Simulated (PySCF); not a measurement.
H$_{6}$Al$_{2}$O$_{4}$, singlet, at the geometry of the source list; CAMB3LYP/STO-3G (PySCF).

Here is a job for PySCF.
```python
from pyscf import gto, scf, dft

mol = gto.M(
    atom='''
Al    1.266300   -0.061900   -0.022200
Al   -1.271500    0.060800    0.027000
H    -0.057300    1.227500    0.023900
O     2.015800   -0.002900    1.430800
H     2.377700    0.039300    2.300900
O     1.953600    0.017400   -1.505100
H     2.259000    0.035900   -2.398000
H     0.053000   -1.223800   -0.006600
O    -1.977700   -0.035400    1.499800
H    -2.267600   -0.076500    2.397300
O    -2.010000    0.016000   -1.432300
H    -2.341300    0.003600   -2.315500
''',
    basis='sto-3g',
    charge=0,
    spin=0,
    verbose=5,
)

mf = dft.UKS(mol)
mf.xc = 'camb3lyp'
mf.kernel()
```

What the program printed (banner, timings and long lists left out):

```
PySCF version 2.14.0

[INPUT] verbose = 5
[INPUT] max_memory = 4000
[INPUT] num. atoms = 12
[INPUT] num. electrons = 64
[INPUT] charge = 0
[INPUT] spin (= nelec alpha-beta = 2S) = 0
[INPUT] symmetry False subgroup None
[INPUT] Mole.unit = angstrom
[INPUT] Symbol           X                Y                Z      unit          X                Y                Z       unit  Magmom
[...]
[INPUT] ---------------- BASIS SET ----------------
[INPUT] l, kappa, [nprim/nctr], expnt,             c_1 c_2 ...
[INPUT] H
[...]
                                0.62391373        0.53532814
                                0.1688554         0.44463454
[INPUT] O
[...]
                                23.808861         0.53532814
                                6.4436083         0.44463454
[...]
                                1.1695961         0.39951283
                                0.380389          0.70011547
[...]
                                1.1695961         0.60768372
                                0.380389          0.39195739
[INPUT] Al
[...]
                                64.01186067       0.5353281423
                                17.32410761       0.4446345422
[...]
                                4.391813233       0.3995128261
                                1.42835397        0.7001154689
[...]
                                0.3893265318      0.2255954336
                                0.1523797659      0.900398426
[...]
                                4.391813233       0.6076837186
                                1.42835397        0.3919573931
[...]
                                0.3893265318      0.5951670053
                                0.1523797659      0.462001012

nuclear repulsion = 361.32857280772
number of shells = 28
number of NR pGTOs = 132
number of NR cGTOs = 44
basis = sto-3g
ecp = {}

******** <class 'pyscf.dft.uks.UKS'> ********
method = UKS
initial guess = minao
damping factor = 0
level_shift factor = 0
DIIS = <class 'pyscf.scf.diis.CDIIS'>
diis_start_cycle = 1
diis_space = 8
diis_damp = 0
SCF conv_tol = 1e-09
SCF conv_tol_grad = None
SCF max_cycles = 50
direct_scf = True
direct_scf_tol = 1e-13
number electrons alpha = 32  beta = 32
XC library pyscf.dft.libxc version 7.1.2
    S. Lehtola, C. Steigemann, M. J. T. Oliveira, and M. A. L. Marques,  SoftwareX 7, 1–5 (2018)
XC functionals = camb3lyp
    T. Yanai, D. P. Tew, and N. C. Handy,  Chem. Phys. Lett. 393, 51 (2004)
radial grids:
    Treutler-Ahlrichs [JCP 102, 346 (1995); DOI:10.1063/1.469408] (M4) radial grids

becke partition: Becke, JCP 88, 2547 (1988); DOI:10.1063/1.454033
pruning grids: <function nwchem_prune>
grids dens level: 3
symmetrized grids: False
atomic radii adjust function: <function treutler_atomic_radii_adjust>
small_rho_cutoff = 0
Set gradient conv threshold to 3.16228e-05
atom Al rad-grids = 80, ang-grids = [ 50  50  50  50  50  50  50  50  50  50  50  50  50  50  50  50  50  50
  50  50  50  50  50  86  86  86  86  86  86  86  86  86  86  86  86  86
 350 350 350 350 350 350 350 350 350 434 434 434 434 434 434 434 434 434
 434 434 434 434 434 434 434 434 434 350 350 350 350 350 350 350 350 350
 350 350 350 350 350 350 350 350]
atom H rad-grids = 50, ang-grids = [ 50  50  50  50  50  50  50  50  50  50  50  50  50  50  50  86  86  86
  86 266 266 266 266 266 302 302 302 302 302 302 302 302 302 302 302 302
 302 266 266 266 266 266 266 266 266 266 266 266 266 266]
atom O rad-grids = 75, ang-grids = [ 50  50  50  50  50  50  50  50  50  50  50  50  50  50  50  50  50  50
  50  50  50  50  50  86  86  86  86  86  86  86  86  86 266 266 266 266
 266 266 266 302 302 302 302 302 302 302 302 302 302 302 302 302 302 302
 302 302 302 302 302 266 266 266 266 266 266 266 266 266 266 266 266 266
 266 266 266]
tot_boxes 3536, boxes in each direction [14 11 15]
Padding 0 grids
tot grids = 153536
nelec by numeric integration = [31.51002589 30.34051263]
[...]
   0.65073494   0.66881399   0.67713347   0.81234838]
  beta  mo_energy =
[-55.49719706 -55.49707612 -18.7716236  -18.7711548  -18.77094201
 -18.77071221  -4.03773331  -4.03712689  -2.52740376  -2.52628057
  -2.52482047  -2.5244383   -2.52436334  -2.52247198  -0.9058352
  -0.90440171  -0.89567328  -0.89497105  -0.52251352  -0.47843622
  -0.43053169  -0.42660385  -0.3916592   -0.3193033   -0.20327777
  -0.18511975  -0.16444182  -0.16376876  -0.15952995  -0.15438679
  -0.15382776  -0.15370983   0.23017036   0.31373863   0.3419341
   0.43054692   0.44075307   0.48435551   0.48499192   0.53761963
   0.65073392   0.66881307   0.67713275   0.81234785]
multiplicity <S^2> = 1.2783659e-09  2S+1 = 1
nelec by numeric integration = [31.99999614 31.99999614]
E1 = -1808.9494782824377  E2 = 668.5128689817577  Ecoul = 743.1806014397879  Exc = -74.66773245803023
cycle= 8 E= -779.10803649296  delta_E= -1.23e-08  |g|= 1.6e-05  |ddm|= 0.000271
  alpha mo_energy =
[-55.49719398 -55.49707375 -18.77164014 -18.77115379 -18.77094352
 -18.77073197  -4.03773077  -4.03712449  -2.52740116  -2.5262781
  -2.52481811  -2.52443611  -2.52436058  -2.52246919  -0.90583798
  -0.90440491  -0.8956759   -0.89497445  -0.52251398  -0.47843982
  -0.43053511  -0.42660712  -0.39165734  -0.31929801  -0.20328203
  -0.18512371  -0.16444381  -0.16377175  -0.15953364  -0.15438837
  -0.15382578  -0.15371375   0.23016965   0.3137417    0.34193364
   0.43054512   0.44075906   0.48435567   0.48498931   0.53762322
   0.65073247   0.66881285   0.67713202   0.81234823]
  beta  mo_energy =
[-55.49719395 -55.49707372 -18.77164028 -18.77115392 -18.77094365
 -18.77073209  -4.03773072  -4.03712445  -2.52740117  -2.5262781
  -2.52481799  -2.524436    -2.52436056  -2.52246919  -0.90583827
  -0.9044052   -0.89567622  -0.89497475  -0.52251404  -0.47843994
  -0.43053518  -0.42660719  -0.39165757  -0.31929858  -0.20328227
  -0.18512387  -0.16444422  -0.16377169  -0.15953363  -0.15438888
  -0.15382638  -0.15371425   0.23017019   0.31374202   0.34193399
   0.43054556   0.44075864   0.48435604   0.48498976   0.53762309
   0.65073231   0.66881263   0.67713198   0.81234816]
multiplicity <S^2> = 1.0665246e-10  2S+1 = 1
nelec by numeric integration = [31.99999614 31.99999614]
E1 = -1808.9495122990681  E2 = 668.5129029980179  Ecoul = 743.1806389380424  Exc = -74.6677359400245
cycle= 9 E= -779.10803649333  delta_E= -3.7e-10  |g|= 5.75e-06  |ddm|= 4.78e-05
  alpha mo_energy =
[-55.49719254 -55.49707423 -18.77163894 -18.77116238 -18.77094595
 -18.77072393  -4.03773017  -4.03712415  -2.52740061  -2.52627773
  -2.52481742  -2.5244358   -2.52436014  -2.52246877  -0.90583863
  -0.90440487  -0.89567693  -0.89497403  -0.5225139   -0.47843999
  -0.43053517  -0.42660738  -0.39165731  -0.31929796  -0.20328226
  -0.18512387  -0.16444408  -0.16377235  -0.15953319  -0.15438921
  -0.15382746  -0.15371235   0.23016986   0.31374196   0.34193372
   0.43054528   0.44075926   0.48435588   0.4849894    0.53762336
   0.65073248   0.66881244   0.67713213   0.81234831]
  beta  mo_energy =
[-55.49719253 -55.49707422 -18.771639   -18.77116244 -18.77094601
 -18.77072398  -4.03773014  -4.03712412  -2.5274006   -2.52627772
  -2.52481737  -2.52443575  -2.52436012  -2.52246875  -0.90583877
  -0.90440501  -0.89567708  -0.89497417  -0.52251391  -0.47844003
  -0.43053519  -0.42660739  -0.39165739  -0.31929821  -0.20328237
  -0.18512398  -0.1644443   -0.16377237  -0.15953323  -0.15438944
  -0.15382772  -0.15371257   0.2301701    0.31374209   0.34193388
   0.43054546   0.44075909   0.48435606   0.48498959   0.5376233
   0.65073242   0.66881235   0.67713213   0.8123483 ]
multiplicity <S^2> = 2.3376856e-11  2S+1 = 1
nelec by numeric integration = [31.99999614 31.99999614]
E1 = -1808.9495131007866  E2 = 668.5129037997032  Ecoul = 743.180640509499  Exc = -74.66773670979578
Extra cycle  E= -779.108036493364  delta_E= -3.32e-11  |g|= 3.43e-06  |ddm|= 1.61e-05
converged SCF energy = -779.108036493364  <S^2> = 2.3376856e-11  2S+1 = 1
```
